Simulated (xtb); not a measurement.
BF, charge -1, doublet, at a GFN2-xTB geometry (the spin is typed, not shown lowest). Base run: xtb with GFN1-xTB.

xtb was given this input:
```
$ xtb mol.xyz --gfn 1 --chrg -1 --uhf 1 --json

# file mol.xyz
2

B     -0.00000000    -0.00000000    -1.05967647
F      0.00000000     0.00000000     0.58870915
```

The base run was repeated with changes; each row names its change, and settings that it needs were set with it.

```csv
change,ΔE vs base (kcal/mol),SCF cycles
base,0.000,7
charge = -2; multiplicity = 1,-6.48,11
charge = -1; multiplicity = 4,95.9,7
charge = -1; multiplicity = 6,372.1,9
charge = 0; multiplicity = 1,86.5,7
charge = 1; multiplicity = 2,499.6,12
charge = 0; multiplicity = 3,178.3,8
```

All states are at the same geometry, so the differences are vertical. In GFN-xTB differences between charges lack an empirical shift and aren't ionisation energies, and spin states lack spin polarisation.
